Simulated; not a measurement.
Reactions of C$_{2}$H$_{6}$BFOSi (`OC1([SiH2]F)BC1`).

Gas-phase electronic energies from the program, PBE0-D4/def2-TZVP geometries. CCSD(T)/CBS adds triple-zeta CCSD(T) − MP2 to the extrapolated MP2 energy (def2 sets, frozen cores). This one scheme is used for every species. For Se outer-core shells are correlated without core-valence functions, which leaves a few kJ/mol of doubt a bond. Scalar relativity is left out up to krypton. One conformer a species, not always the lowest.

```csv
reaction,CCSD(T)/CBS(def2) (kcal/mol)
`OC1([SiH2]F)BC1` + H₂O → `OC1(O)BC1` + `F[SiH3]`,16.2
`OC1([SiH2]F)BC1` + `CC[SiH2]O` → `CC[SiH2][SiH2]F` + `OC1(O)BC1`,39.1
`OC1([SiH2]F)BC1` + H₂Se → `F[SiH2][SeH]` + `OC1BC1`,-13.1
`OC1([SiH2]F)BC1` + `N[SiH](O)F` → `O[SiH](F)N[SiH2]F` + `OC1BC1`,-15.1
`OC1([SiH2]F)BC1` + `O[SiH](F)F` → `F[SiH2][SiH](F)F` + `OC1(O)BC1`,?
`OC1([SiH2]F)BC1` + `CO[SiH2]N` → `CO[SiH2]N[SiH2]F` + `OC1BC1`,-15.5
`OC1([SiH2]F)BC1` + `B[SeH]` → `B[Se][SiH2]F` + `OC1BC1`,?
`OC1([SiH2]F)BC1` + silanol → `F[SiH2]O[SiH3]` + `OC1BC1`,-28.3
```

Q: Fill in the missing values. (Estimate.)

A: the program gave: `OC1([SiH2]F)BC1` + `O[SiH](F)F` → `F[SiH2][SiH](F)F` + `OC1(O)BC1`: +51.6 kcal/mol; `OC1([SiH2]F)BC1` + `B[SeH]` → `B[Se][SiH2]F` + `OC1BC1`: -11.2 kcal/mol.

Largest T1 diagnostic: 0.013, for `OC1(O)BC1`.

Wall-clock times of runs on species here: PBE0-D4/def2-TZVP vibrational analysis (13 runs), 0.8 s to 2.6 min each. They ran on 2 to 4 threads of various AMD EPYC, Arm Neoverse and Intel Xeon processors (where recorded). Some shared hosts; development build.
